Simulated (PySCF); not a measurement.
Property card for [TaO2Cl2]- (`[O]=[Ta-](=[O])([Cl])[Cl]`)

[TaO2Cl2]- (charge -1 and singlet state).
Geometry (PBE0-D3(BJ)/def2-SVP, Å), atoms numbered from 1 in this order:
```xyz
5
Cl2O2Ta angstrom
Ta     0.083   -0.005    0.081
O     -0.187   -0.139    1.806
O      1.816   -0.028   -0.171
Cl    -0.811    2.067   -0.716
Cl    -0.901   -1.894   -1.000
```

From PBE0-D3(BJ)/def2-SVP geometry optimisation, gas phase, def2 core potentials past Kr (PySCF):

```
Point group                  : C2v
Rotational constants A, B, C : 2.413, 1.490, 1.198 GHz
```

**wB97X-D/def2-SVPD ground state and vertical TDDFT (core frozen in the response) (PySCF)**

```
HOMO energy                                            : -5.45 eV
LUMO energy                                            : 4.64 eV
HOMO–LUMO gap                                          : 10.09 eV
Lowest singlet excitation                              : 5.01 eV (247 nm, f = 0.003)
Strongest line among the 10 lowest singlet transitions : S3 at 5.98 eV (207 nm, f = 0.028)
Lowest triplet excitation (Tamm–Dancoff)               : 4.87 eV
Static isotropic polarisability                        : 78.2 au
```

From PBE0/pcSseg-1 (def2-TZVP on Ta) ground state (PySCF):

```
Lowest Mulliken atomic charge         : -0.49 e on O2/O3/Cl4/Cl5
Highest Mulliken atomic charge        : +0.95 e on Ta1
Mayer bond orders between heavy atoms : Ta1–O2 2.14, Ta1–O3 2.13, Ta1–Cl4 0.82, Ta1–Cl5 0.82
```

Monoisotopic mass of the ion (most abundant isotopes, electron mass counted): 282.8761 u.

The vertical singlet–triplet gap S1 − T1 is 0.14 eV (TDDFT singlet less Tamm–Dancoff triplet; S1: HOMO→LUMO, weight 0.86; T1: HOMO→LUMO, weight 0.83). The 10 singlets span 5.01 to 7.05 eV, and their oscillator strengths add up to 0.05. No computed singlet falls in the visible range (750 to 380 nm, 1.65 to 3.26 eV); S1 lies 1.75 eV above its blue end. The rotational constants make it an asymmetric top with κ = (2B − A − C)/(A − C) = -0.52, nearer the prolate limit (−1). The largest Löwdin shares of the HOMO are 0.46 on O3, 0.45 on O2 and 0.07 on Ta1. With B = h/(8π²I), that is 505.379 GHz u Å² over I, the principal moments of inertia are 209.4, 339.3 and 421.9 u Å² (most abundant isotopes).

Atoms past krypton carry effective core potentials; spin–orbit coupling is left out. No diffuse functions stand in pcSseg-1 (def2-TZVP on Ta), which bears on an anion's orbital energies.

Wall-clock times with 5 atoms in the input: PBE0/pcSseg-1 Ta:def2-TZVP NMR shielding, 7.7 s; TDDFT wB97X-D/def2-SVPD, 16 s; PBE0-D3(BJ)/def2-SVP geometry optimisation, 61 s. They ran on one thread (processor not recorded). The times give a sense of scale, and aren't a controlled comparison.
